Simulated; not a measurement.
Results of a calculation; reference values are marked as such.
Pa3+, configuration [Rn] 5f2 (the NIST ground configuration). Level of theory: non-relativistic Kohn-Sham, PBE, spin-polarised, spherical densities, point nucleus; open shells are filled with parallel spins first (spin-orbit coupling, left out, can overturn this in heavy ions); relativity is left out, which matters for an element this heavy (a radial shooting solver on a logarithmic mesh with Libxc functionals).

Normalised radial functions P(r) = r R(r), r in bohr:

r         6p down
0.001867   0.0024
0.002531   0.0044
0.00343    0.0077
0.004649   0.0133
0.0063     0.0227
0.008538   0.0375
0.01157    0.0595
0.01568    0.0895
0.02125    0.1239
0.02881    0.1517
0.03904    0.1501
0.05291    0.0907
0.07228   -0.0399
0.09796   -0.1802
0.1328    -0.2052
0.1799    -0.0195
0.2439     0.2491
0.3305     0.2655
0.4479    -0.0984
0.607     -0.4457
0.8227    -0.2684
1.115      0.3495
1.511      0.8208
2.048      0.7919
2.775      0.4401
3.761      0.1426
5.098      0.0236
6.909      0.0016

6p down: eigenvalue -42.288 eV, 4 radial nodes at r = 0.0665, 0.184, 0.419, 0.949 bohr, <r> = 1.90 bohr, 90 % of the charge inside 2.71 bohr.

Cost: the run behind this needed 0.29 s (wall time) on one thread (processor not recorded).
